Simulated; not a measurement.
**What each rung costs, and what it gives**

Saddle point of CH$_{8}$AlNO$_{3}$, singlet (AlH₃O₃ ([OH][Al]([OH])[OH]) + CH₅N ([CH3][NH2]) → CH₆AlNO₂ ([CH3][NH][Al]([OH])[OH]) + H₂O (still joined by a long Al–O bond); bonds formed: O2–H5; dative contacts that become bonds: Al1–N6; bonds broken: H5–N6; bonds weakened to dative contacts: Al1–O2), PBE0-D4/def2-TZVP structure:

```xyz
14
angstrom
Al -0.5181 -0.7845 -0.2764
O 0.8775 -0.6322 -1.5785
O -0.1400 -1.8098 1.0300
O -1.8983 -0.9638 -1.2743
H 0.8127 0.3651 -1.1245
N 0.0457 0.9762 0.0388
C 0.7808 1.3811 1.2296
H 0.5986 -0.6290 -2.4988
H -0.1928 -2.7613 0.9981
H -2.7384 -1.2845 -0.9560
H -0.5926 1.7049 -0.2527
H 0.1236 1.5914 2.0808
H 1.3918 2.2715 1.0475
H 1.4496 0.5750 1.5366
```

Barriers are electronic and count from the start structure reached by relaxing down the imaginary mode.

Program: an electronic-structure code. Basis: as named in each row. Cores are frozen in the correlated methods. B3LYP uses VWN-RPA correlation. Extrapolation: Hartree–Fock as exp(−7.88 √X), correlation as X^−2.97.

Times are rough, for one single point on 8 threads of a shared host (Intel Xeon).

The estimate by CCSD(T) at an estimated basis limit (MP2 extrapolated from triple and quadruple zeta, plus CCSD(T) − MP2 in triple zeta) is 1.300 eV.

```csv
method,basis,time (s),barrier (eV),method less estimate
HF,STO-3G,under 1,0.626,-0.675
PBE-D4,STO-3G,under 1,-0.518,-1.818
SPW92,def2-SVP,1,0.667,-0.634
B3LYP-D4,6-31G,2,1.176,-0.124
PBE-D4,def2-SVP,2,0.844,-0.457
PBE0-D4,def2-SVP,2,0.976,-0.324
SPW92,def2-TZVPP,3,0.890,-0.410
PBE-D4,def2-TZVPP,3,1.049,-0.251
BLYP-D4,def2-TZVPP,5,1.155,-0.145
B3LYP-D4,def2-TZVPP,5,1.231,-0.069
PBE0-D4,def2-TZVPP,6,1.158,-0.142
BHLYP-D4,def2-TZVPP,6,1.365,0.065
wB97M-V,def2-SVP,6,1.026,-0.275
CAM-B3LYP-D4,def2-TZVPP,6,1.249,-0.052
r2SCAN-D4,def2-TZVPP,7,1.163,-0.138
r2SCAN0-D4,def2-TZVPP,8,1.229,-0.071
PBE-QIDH,def2-TZVPP,10,1.236,-0.064
wB97X-V,def2-TZVPP,11,1.261,-0.039
B2PLYP,def2-TZVPP,11,1.253,-0.048
B97M-V,def2-TZVPP,12,1.281,-0.020
wB97M-V,def2-TZVPP,12,1.245,-0.056
RPA on PBE,def2-TZVPP,12,1.266,-0.035
CCSD(T),def2-SVP,13,1.151,-0.150
MP2,def2-QZVPP,44,1.255,-0.046
CCSD(T),def2-TZVPP,310,1.281,-0.020
```

All methods are single points on the PBE0-D4 structures; a negative value means that the method puts the saddle structure below the start.

T1 diagnostic: at most 0.012.

Labels in which every atom is bracketed show which atoms are joined, not bond orders.
